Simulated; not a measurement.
Reaction (substitution at a C–C bond): `CCCCCCCO` + `BO` → `BOCCO` + `CCCCC`

Calculated with an electronic-structure code (gas phase, PBE0-D4/def2-TZVP geometries, no zero-point term in ΔE). CCSD(T)/CBS adds triple-zeta CCSD(T) − MP2 to the extrapolated MP2 energy (def2 sets, frozen cores). This one scheme is used for every species. DFT in def2-TZVPP. Each species was taken in one conformer, which may not be the lowest.

`CCCCCCCO`:

Cartesian coordinates in Å:
```
C -2.542 -0.086 -2.307
C -2.010 -0.743 -1.045
C -0.538 -0.455 -0.799
C -0.006 -1.105 0.467
C 1.493 -0.925 0.687
C 1.977 0.518 0.776
C 1.353 1.307 1.910
O 1.926 2.590 2.064
H -1.998 -0.432 -3.190
H -2.435 1.001 -2.260
H -3.600 -0.309 -2.462
H -2.160 -1.827 -1.102
H -2.591 -0.404 -0.180
H -0.393 0.631 -0.755
H 0.049 -0.802 -1.660
H -0.224 -2.178 0.432
H -0.562 -0.720 1.330
H 1.782 -1.450 1.604
H 2.031 -1.423 -0.127
H 1.783 1.037 -0.171
H 3.063 0.528 0.915
H 0.265 1.384 1.776
H 1.523 0.792 2.860
H 1.816 3.068 1.238
```

`BO`:

Cartesian coordinates in Å:
```
B 0.405 -0.097 -0.059
O -0.762 -0.029 0.611
H 1.323 -0.614 0.508
H 0.500 0.346 -1.172
H -1.466 0.394 0.112
```

`BOCCO`:

Cartesian coordinates in Å:
```
B -1.819 0.278 1.176
O -1.184 0.605 0.042
C 0.227 0.597 -0.063
C 0.667 -0.555 -0.946
O 2.057 -0.534 -1.167
H -1.186 -0.008 2.160
H -3.015 0.288 1.152
H 0.542 1.542 -0.512
H 0.680 0.514 0.933
H 0.190 -0.465 -1.924
H 0.336 -1.505 -0.503
H 2.505 -0.755 -0.347
```

`CCCCC`:

```xyz
17

C     1.622    0.782   -1.612
C     0.886    0.545   -0.305
C    -0.553    0.101   -0.514
C    -1.352   -0.083    0.770
C    -0.845   -1.207    1.660
H     2.653    1.104   -1.442
H     1.127    1.553   -2.209
H     1.654   -0.129   -2.216
H     1.426   -0.205    0.283
H     0.894    1.463    0.295
H    -1.059    0.840   -1.147
H    -0.561   -0.839   -1.082
H    -2.398   -0.276    0.511
H    -1.348    0.859    1.332
H     0.167   -1.015    2.022
H    -0.828   -2.157    1.118
H    -1.485   -1.337    2.536
```

CCSD(T)/CBS gives +42.0 kJ/mol.

Question: Another level gave +39.6 kJ/mol. Which?
A. MP2/def2-TZVPP
B. CCSD/def2-TZVPP
C. HF/def2-TZVPP
D. PBE/def2-TZVPP

Answer: B. CCSD/def2-TZVPP 39.6, MP2/def2-TZVPP 46.9, PBE 31.3, HF/def2-TZVPP 24.4 kJ/mol.

Largest T1 diagnostic among the species: 0.014.

From PBE to PBE0 (25 % exact exchange), in def2-TZVPP and without D4, ΔE moves by +3.5 kJ/mol. The D4 term adds +6.3 kJ/mol with B3LYP and +4.0 kJ/mol with PBE0; it sums over pairs of atoms, weighted by their polarisabilities, and B3LYP, whose exchange is more repulsive, gets the larger term.

B3LYP here is the variant with VWN-RPA as its local correlation; programs differ in this.

CCSD(T)/CBS has its own doubt, a few kJ/mol and more with outer-core shells, so smaller differences from it don't rank the levels.

Wall-clock times of runs on species here (5 to 24 atoms): PBE0-D4/def2-TZVPP single point (4 runs), 0.65 to 9 s each on 2 to 4 threads, plus one NVIDIA H100 GPU for 2 of the runs; PBE0-D4/def2-TZVP vibrational analysis, 13 s on 2 threads; PBE0-D4/def2-TZVP relaxation (4 runs), 3.9 to 48 s each on 2 to 4 threads, plus one NVIDIA H100 GPU for 2 of the runs; CCSD(T)/def2-TZVPP single point (4 runs), 2.5 s to 4.1 min each on 2 to 4 threads, plus one NVIDIA H100 GPU for 2 of the runs. They ran on AMD EPYC 7R13 or Arm Neoverse V1 (where recorded). Some hosts and some GPUs were shared with other jobs. The program was a development build.
